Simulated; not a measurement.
Isoelectronic series with 2 electrons, each ion in its NIST ground configuration. Calculated with a radial shooting solver on a logarithmic mesh with Libxc functionals: scalar-relativistic Kohn-Sham, LDA (Slater exchange, Perdew-Wang correlation), spin-polarised, spherical densities, finite nucleus; Fermi nuclear charge, rms radius of each element as measured or else 0.836 A^(1/3) + 0.57 fm. Total energies (hartree) and mean radii <r> (bohr):

ion,configuration,E (hartree),1s
He,[He],-2.83459,0.9593
Ne8+,[He],-93.33237,0.1566
Ar16+,[He],-312.86616,0.08493
Fe24+,[He],-663.79841,0.05799
Se32+,[He],-1149.94928,0.04378
Mo40+,[He],-1776.84262,0.03495
Sn48+,[He],-2552.03700,0.02890
Ce56+,[He],-3485.6198,0.02445
Dy64+,[He],-4590.8974,0.02102
W72+,[He],-5885.6407,0.01827
Pb80+,[He],-7393.5642,0.01599
Th88+,[He],-9146.5929,0.01405
Cf96+,[He],-11190.7624,0.01235

Time and hardware: 13 timed runs behind this needed 0.03 to 0.05 s of wall time each (median 0.04 s), on one thread (processor not recorded).
